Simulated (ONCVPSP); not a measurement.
Re ONCV: all-electron and pseudo phase curves

```
Element                 : rhenium
Generator               : ONCVPSP 4.0.1
Type                    : optimised norm-conserving Vanderbilt (ONCV)
Functional              : PBE
Relativity              : scalar-relativistic
Frozen core             : [Kr] 4d10 4f14
Valence charge          : 15
Reference configuration : 5s2 5p6 5d6 6s1
Partial waves           : 5s+6s: rc 2.00 bohr, ncon 4, nbas 7, qcut 4.8 1/bohr, 2 projectors; 5p: rc 1.20 bohr, ncon 3, nbas 6, qcut 6.3 1/bohr, 2 projectors, debl 2.3 Ha; 5d: rc 2.15 bohr, ncon 4, nbas 8, qcut 6.3 1/bohr, 1 projector
Local potential         : polynomial inside 0.90 bohr (lpopt 5, dvloc0 0 Ha)
Core correction         : none
```

The phase is arctan(r·R′/R) of the radial function R(r), unwrapped; energies in Ha, scanned from -5 to 5 Ha. A pole is an energy at which the radial function vanishes at the test radius. The pseudo phase is shifted by a multiple of π to meet the all-electron one at the reference energy, and phase errors are pseudo minus all-electron; the curves can meet again beyond the range given. Levels narrower than the energy grid can be missing from the lists of poles. Where the grid stepped over a known ghost or core level, its pole and its step of π were put in at the level’s energy.

| channel | radius (bohr) | reference energy (Ha) | poles, all-electron | poles, pseudo | unbroken range about the reference energy with phases within 0.05 rad | phase error 1 Ha above the reference energy (rad) |
| --- | --- | --- | --- | --- | --- | --- |
| s | 2.03 | -0.19 | -2.96, 3.26 | -3.36, -2.96, 3.21 | above -3.3 | -0.000 |
| p | 1.22 | -1.65 | 2.94 | 2.93 | the whole range | +0.000 |
| d | 2.18 | -0.15 | 0.48 | 0.48, 4.66 | below 1.8 | -0.003 |

Note: ghosts flagged at negative energy: s at -91.5 eV; GHOST(+) flagged for p at 229.5 eV. A true bound ghost makes a file unfit for plane-wave use.

Phases in the s channel:

```
E (Ha)  all-electron  pseudo
 -4.96         1.349   4.490
 -4.72         1.337   4.479
 -4.48         1.323   4.464
 -4.24         1.305   4.446
 -4.00         1.280   4.420
 -3.76         1.240   4.379
 -3.52         1.154   4.289
 -3.28         0.750   0.782
 -3.04        -1.425  -1.425
 -2.80        -1.685  -1.685
 -2.56        -1.764  -1.763
 -2.32        -1.812  -1.812
 -2.08        -1.853  -1.853
 -1.84        -1.895  -1.894
 -1.60        -1.942  -1.941
 -1.36        -1.999  -1.999
 -1.12        -2.074  -2.074
 -0.88        -2.179  -2.179
 -0.64        -2.334  -2.334
 -0.40        -2.578  -2.578
 -0.16        -2.953  -2.953
  0.08        -3.421  -3.421
  0.32        -3.824  -3.824
  0.56        -4.092  -4.092
  0.80        -4.262  -4.262
  1.04        -4.374  -4.374
  1.28        -4.452  -4.453
  1.52        -4.510  -4.511
  1.76        -4.555  -4.556
  2.00        -4.591  -4.592
  2.24        -4.621  -4.622
  2.48        -4.646  -4.648
  2.72        -4.669  -4.671
  2.96        -4.689  -4.692
  3.20        -4.708  -4.712
  3.44        -4.726  -4.730
  3.68        -4.743  -4.749
  3.92        -4.760  -4.769
  4.16        -4.778  -4.789
  4.40        -4.797  -4.812
  4.64        -4.817  -4.838
  4.88        -4.840  -4.870
```

Time and hardware: the ONCVPSP run behind this took 3.8 s (wall time) on one thread (processor not recorded).
